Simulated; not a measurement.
Te V, configuration [Ar] 3d10 4s2 4p5 4d10 5s2 6s1 (not the ground configuration). Method: Dirac Kohn-Sham, BLYP, spin-unpolarised, spherical densities, finite nucleus; open shells fill j = l - 1/2 first; Fermi nuclear charge, rms radius 4.7423 fm; computed with a radial shooting solver on a logarithmic mesh with Libxc functionals.

Unscreened Slater integrals over Kohn-Sham orbitals (eV). Large and small components are both included. Empty in this configuration: 5p1/2.

integral,value
"F0(6s1/2,6s1/2)",6.8035
"F0(6s1/2,5s1/2)",8.2892
"G0(6s1/2,5s1/2)",0.53784
"F0(6s1/2,4d5/2)",8.9726
"G2(6s1/2,4d5/2)",0.44518
"F0(6s1/2,4d3/2)",8.9808
"G2(6s1/2,4d3/2)",0.43804
"F0(6s1/2,5p1/2)",8.1352
"G1(6s1/2,5p1/2)",0.83359
"F0(5s1/2,5s1/2)",13.640
"F0(5s1/2,4d5/2)",16.461
"G2(5s1/2,4d5/2)",2.1965
"F0(5s1/2,4d3/2)",16.491
"G2(5s1/2,4d3/2)",2.1346
"F0(5s1/2,5p1/2)",12.903
"G1(5s1/2,5p1/2)",8.8363
"F0(4d5/2,4d5/2)",26.135
"F2(4d5/2,4d5/2)",13.276
"F4(4d5/2,4d5/2)",8.8267
"F0(4d5/2,4d3/2)",26.278
"F2(4d5/2,4d3/2)",13.344
"G2(4d5/2,4d3/2)",13.332
"G4(4d5/2,4d3/2)",8.8643
"F0(4d5/2,5p1/2)",15.102
"G3(4d5/2,5p1/2)",1.4987
"F0(4d3/2,4d3/2)",26.425
"F2(4d3/2,4d3/2)",13.416
"F0(4d3/2,5p1/2)",15.126
"G1(4d3/2,5p1/2)",1.5596
"F0(5p1/2,5p1/2)",12.300

The calculation behind this took 0.12 s of wall time on one thread of Arm Neoverse V2. The host was shared with other jobs, which can slow a run.
